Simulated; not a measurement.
Species: Tc+. Configuration: [Ar] 3d10 4s2 4p5 4d5 5s1 5d1 (not the ground configuration).

Method: scalar-relativistic Kohn-Sham, HCTH/407, spin-polarised, spherical densities, point nucleus; open shells are filled with parallel spins first (spin-orbit coupling, left out, can overturn this in heavy ions); computed with a radial shooting solver on a logarithmic mesh with Libxc functionals.

Energy parts (Ry):
part                        energy
total                  -8572.77365
kinetic                 8851.19934
electron-nucleus      -20609.01644
Hartree                 3446.74265
exchange-correlation    -261.69920

Orbitals (lengths in bohr, moments of r in powers of bohr; <r^-3> diverges for s and p1/2):
| orbital | occ. | eigenvalue (Ry) | <r^-3> | <r^2> |
|---|---|---|---|---|
| 1s up | 1 | -1534.683 | - | 0.001588 |
| 1s down | 1 | -1534.665 | - | 0.001588 |
| 2s up | 1 | -220.4728 | - | 0.02638 |
| 2s down | 1 | -220.3989 | - | 0.02638 |
| 2p up | 3 | -197.6139 | 2770 | 0.02075 |
| 2p down | 3 | -197.5495 | 2771 | 0.02075 |
| 3s up | 1 | -39.58004 | - | 0.1972 |
| 3s down | 1 | -39.53497 | - | 0.1970 |
| 3p up | 3 | -32.06113 | 470.2 | 0.2010 |
| 3p down | 3 | -32.00819 | 469.7 | 0.2006 |
| 3d up | 5 | -19.88176 | 63.11 | 0.1899 |
| 3d down | 5 | -19.80443 | 63.11 | 0.1891 |
| 4s up | 1 | -6.81061 | - | 1.244 |
| 4s down | 1 | -6.36158 | - | 1.238 |
| 4p up | 3 | -4.72799 | 72.12 | 1.512 |
| 4p down | 2 | -4.26842 | 73.05 | 1.537 |
| 4d up | 5 | -1.74550 | 6.009 | 2.660 |
| 4d down | 0 | -1.35598 | 5.470 | 2.845 |
| 5s up | 1 | -1.18508 | - | 8.359 |
| 5s down | 0 | -0.95862 | - | 5.621 |
| 5d up | 1 | -0.32209 | 0.3801 | 34.82 |

The highest occupied level is 5d up at -4.382 eV. The configuration is held as typed, so some empty levels lie below it. The density falls to 0.001 e/bohr^3 at r = 4.71 bohr.

The calculation behind this took 0.37 s of wall time on one thread (processor not recorded).
